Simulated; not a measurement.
Compare A (`CC(C)=CC(C)C`) with its isomer B (`C=C(C)C(C)(C)C`).

Program: an electronic-structure code. Geometries: PBE0-D4/def2-TZVP. ΔE: electronic, gas phase. CCSD(T)/CBS adds triple-zeta CCSD(T) − MP2 to the extrapolated MP2 energy (def2 sets, frozen cores). Functionals use def2-TZVPP. Each species was taken in one conformer, which may not be the lowest.

**Question.** Which isomer does CCSD(T)/CBS put lower? Give the gap. (Estimate.)

**Answer.** Computed: A, by 2.7 kJ/mol.

**Question.** Give E(B) − E(A) in kJ/mol with CCSD(T)/def2-SVP, ωB97M-V, LDA (SPW92), MP2/def2-TZVPP, HF/def2-TZVPP, CCSD/def2-TZVPP, PBE0-D4. (Estimate.)

**Answer.** Computed: CCSD(T)/def2-SVP 5.0, ωB97M-V 4.6, LDA (SPW92) 6.3, MP2/def2-TZVPP 0.5, HF/def2-TZVPP 20.7, CCSD/def2-TZVPP 5.3, PBE0-D4 11.3. None reverses the order clearly.

Largest T1 diagnostic: 0.009.

In def2-TZVPP, CCSD(T) changes the Hartree–Fock value by −18.0 kJ/mol (the triples alone add −2.6 kJ/mol) and MP2 changes it by −20.2 kJ/mol. The D4 term adds −9.8 kJ/mol with B3LYP and −5.2 kJ/mol with PBE0; it sums over pairs of atoms, weighted by their polarisabilities, and B3LYP, whose exchange is more repulsive, gets the larger term.

B3LYP here is the variant with VWN-RPA as its local correlation; programs differ in this.

Wall-clock times of runs on species here (21 atoms): B97M-V/def2-TZVPP single point (2 runs), 4.4 to 8.5 s each; CCSD(T)/def2-TZVPP single point (2 runs), 24 to 25 s each. They ran on one NVIDIA H100 GPU, with 2 threads of AMD EPYC 7R13. The hosts and some GPUs were shared, and the program was a development build.
